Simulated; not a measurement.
The mendelevium ion Md43+, configuration [Ar] 3d10 4s2 4p5.75 4d10 4f12 5s0.25 (fractional occupations, a model configuration).

Calculated with a radial shooting solver on a logarithmic mesh with Libxc functionals: scalar-relativistic Kohn-Sham, HCTH/407, spin-polarised, spherical densities, finite nucleus; open shells are filled with parallel spins first (spin-orbit coupling, left out, can overturn this in heavy ions); Fermi nuclear charge, rms radius 5.89 fm (estimated from 0.836 A^(1/3) + 0.57 fm).

Energy parts (hartree):
part                       energy
total                 -34569.8553
kinetic                42669.8119
electron-nucleus      -85590.4207
Hartree                 8857.8578
exchange-correlation    -507.1043

Orbitals (lengths in bohr, moments of r in powers of bohr):
\begin{tabular}{lrrr}
orbital & occ. & eigenvalue (hartree) & <r> \\ \hline
1s up & 1 & -5433.889 & 0.01181 \\
1s down & 1 & -5433.867 & 0.01181 \\
2s up & 1 & -1104.384 & 0.04949 \\
2s down & 1 & -1104.363 & 0.04949 \\
2p up & 3 & -896.2689 & 0.04748 \\
2p down & 3 & -896.2453 & 0.04748 \\
3s up & 1 & -331.0782 & 0.1278 \\
3s down & 1 & -330.9403 & 0.1277 \\
3p up & 3 & -274.3594 & 0.1341 \\
3p down & 3 & -274.2082 & 0.1340 \\
3d up & 5 & -232.3434 & 0.1225 \\
3d down & 5 & -232.2204 & 0.1224 \\
4s up & 1 & -129.6349 & 0.2696 \\
4s down & 1 & -129.4271 & 0.2697 \\
4p up & 3 & -110.6257 & 0.2919 \\
4p down & 2.75 & -110.4315 & 0.2920 \\
4d up & 5 & -94.32982 & 0.2972 \\
4d down & 5 & -94.13669 & 0.2973 \\
4f up & 7 & -78.50336 & 0.2797 \\
4f down & 5 & -78.28516 & 0.2799 \\
5s up & 0.25 & -66.78508 & 0.4955 \\
5s down & 0 & -66.69977 & 0.4966 \\
\end{tabular}

The highest occupied level is 5s up at -1817.3 eV. Spin moment in Bohr magnetons: 2.5. The density falls to 0.001 e/bohr^3 at r = 0.98 bohr. Summed over all electrons, <r^2> = 3.234 bohr^2, which gives a Langevin (diamagnetic) susceptibility term of -2.56 x 10^-6 cm^3/mol.

Run time: the run behind this took 0.17 s of wall time on one thread (processor not recorded).
